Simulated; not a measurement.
C2H4OSi (`O=C1C[SiH2]1`). Total charge 0; spin multiplicity 1.

```xyz
8

O     2.000   -0.923    0.565
C     0.927   -0.511    0.252
C    -0.046    0.520    0.744
Si   -0.514   -0.239   -0.929
H     0.328    1.530    0.904
H    -0.660    0.168    1.576
H    -1.717   -1.102   -0.951
H    -0.317    0.558   -2.161
```

Task: List the harmonic frequencies (cm⁻¹, unscaled) at PBE0-D4/def2-TZVP. (Best estimate.)

Result: Computed: 82, 375, 399, 430, 549, 626, 687, 737, 886, 946, 969, 987, 1346, 1878, 2236, 2264, 3086, 3170.

Task: Is this a minimum?

Result: Yes, all 18 modes are real.

Task: Give the ideal-gas thermochemistry at 298.15 K and 1 bar (rigid rotor, harmonic oscillator; point group C1, symmetry number 1).

Result: Zero-point energy 129.5 kJ/mol; H(298) − E = 145.8 kJ/mol; entropy 302.3 J/(mol·K), of which translation 162.2, rotation 103.4, vibration 36.7; G(298) − E = 55.7 kJ/mol. Modes under 100 cm⁻¹ are hindered rotations or soft bends, so the harmonic entropy is rough.

Task: Rotational constants (cm⁻¹)?

Result: 0.4686, 0.1532, 0.1235.

Wall-clock times of runs on this molecule (8 atoms): PBE0-D4/def2-TZVP relaxation, 40 s; PBE0-D4/def2-TZVP vibrational analysis, 1.7 min. They ran on 2 threads of Arm Neoverse V1. The hosts were shared, and the program was a development build.
